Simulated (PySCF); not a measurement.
# `CC/C=N/NC1CC1`, C$_{6}$H$_{12}$N$_{2}$

Geometry:
| atom | x (Å) | y (Å) | z (Å) |
| --- | --- | --- | --- |
| C1 | 3.254 | -0.462 | 0.245 |
| C2 | 2.410 | 0.721 | -0.205 |
| C3 | 0.941 | 0.475 | -0.070 |
| N4 | 0.512 | -0.635 | 0.360 |
| N5 | -0.798 | -0.932 | 0.440 |
| C6 | -1.823 | 0.063 | 0.414 |
| C7 | -2.433 | 0.419 | -0.913 |
| C8 | -3.209 | -0.390 | 0.081 |
| H9 | 3.061 | -0.682 | 1.291 |
| H10 | 3.000 | -1.343 | -0.336 |
| H11 | 4.313 | -0.245 | 0.118 |
| H12 | 2.668 | 1.610 | 0.380 |
| H13 | 2.624 | 0.959 | -1.252 |
| H14 | 0.292 | 1.303 | -0.373 |
| H15 | -0.949 | -1.704 | 1.077 |
| H16 | -1.709 | 0.866 | 1.145 |
| H17 | -2.721 | 1.444 | -1.089 |
| H18 | -2.050 | -0.092 | -1.783 |
| H19 | -4.038 | 0.073 | 0.594 |
| H20 | -3.350 | -1.439 | -0.127 |

Method: GIAO B97-2/pcSseg-1 magnetisability, rotational g tensor and spin-rotation constants, non-relativistic, gas phase (PySCF). Geometry: GFN2-xTB.

(1) How diamagnetic is it, and how anisotropic?

(2) Split it along the inertial axes a, b, c into diamagnetic and paramagnetic parts about the centre of mass, with the quadrupole moment.

(3) And the rotational g tensor?

Results:

(1) Isotropic -1377 × 10⁻³⁰ J/T², or -83.0 × 10⁻⁶ cm³/mol; principal values -1521, -1377, -1235 × 10⁻³⁰ J/T², anisotropy 247 × 10⁻³⁰ J/T² (root of half the summed squared differences of the principal values). The susceptibility is in cgs units.

(2) 
```tsv
axis	χ (10⁻⁶ cm³/mol)	diamagnetic (10⁻⁶ cm³/mol)	paramagnetic (10⁻⁶ cm³/mol)	summed x² of all electrons (Å²)	quadrupole Θ (D Å)
a	-80.1	-302.3	222.3	331.4	+0.79
b	-78.2	-1500.5	1422.3	49.0	+1.31
c	-90.6	-1613.7	1523.1	22.3	-2.10
```
Anisotropies 2χaa − χbb − χcc = +8.6 and 2χbb − χaa − χcc = +14.3 × 10⁻⁶ cm³/mol. Θ is traceless in Buckingham's convention.

(3) 
```tsv
axis	rotational constant (GHz)	g	nuclear part	electronic part
a	6.7213	-0.0223	0.6795	-0.7018
b	0.8968	-0.0039	0.5953	-0.5992
c	0.8296	+0.0020	0.5956	-0.5936
```
Asymmetric top; isotopes 12C, 1H, 14N; no vibrational averaging.

Time and hardware: the PySCF run behind this (20 atoms in its input) took 33 s on one thread of Intel Xeon 6975P-C, with a peak memory of 0.86 GiB. The host was shared with other jobs.
